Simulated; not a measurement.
Consider the redistribution: `[CH3][InH][Br]` + `CO[SiH](N)F` → `C[O][InH][CH3]` + `N[SiH](F)Br`.

Computed with an electronic-structure code on PBE0-D4/def2-TZVP structures; ΔE is electronic, products minus reactants. CBS: MP2 limit from def2 TZ/QZ plus the TZ coupled-cluster correction, frozen cores. Functionals use def2-TZVPP. Elements past krypton have def2 core potentials. For Br, In outer-core shells are correlated without core-valence functions, which leaves a few kJ/mol of doubt a bond. Scalar relativity is left out up to krypton. One conformer a species, not always the lowest.

```tsv
level	ΔE (kJ/mol)
PBE-D4	118.2
r2SCAN-D4	131.5
r2SCANh	135.8
CCSD(T)/def2-SVP	131.5
```

Question: What does CCSD(T)/CBS give? (Estimate.)

Answer: The calculation gave: +130.5 kJ/mol. The listed levels differ from it by -12.3, 1.0, 5.3, 1.0 kJ/mol.

Largest T1 diagnostic among the species: 0.015.

Leaving LDA and LC-ωPBE aside and taking each functional with its dispersion term where it has one, the values, not all of them listed here, spread over 33.0 kJ/mol, from revPBE-D4 to BHLYP-D4. LDA lies +3.4 kJ/mol from PBE without D4. From BLYP to BHLYP (50 % exact exchange), in def2-TZVPP and without D4, ΔE moves by +24.9 kJ/mol. In def2-TZVPP, CCSD(T) changes the Hartree–Fock value by −34.4 kJ/mol (the triples alone add −5.6 kJ/mol) and MP2 changes it by −36.1 kJ/mol.

CCSD(T)/CBS has its own doubt, a few kJ/mol and more with outer-core shells, so smaller differences from it don't rank the levels.

Wall times of runs on species here (7 to 11 atoms): revPBE-D4/def2-TZVPP single point (4 runs), 1.6 to 2 s each; PBE0-D4/def2-TZVPP single point (4 runs), 1.5 to 3.3 s each; CCSD(T)/def2-SVP single point (4 runs), 3.2 to 7 s each; PBE0-D4/def2-TZVP vibrational analysis (4 runs), 83 s to 2.1 min each. They ran on 2 to 4 threads of AMD EPYC 7R13 or Arm Neoverse V2 (where recorded). Some hosts were shared, so the times are rough. The program was a development build.
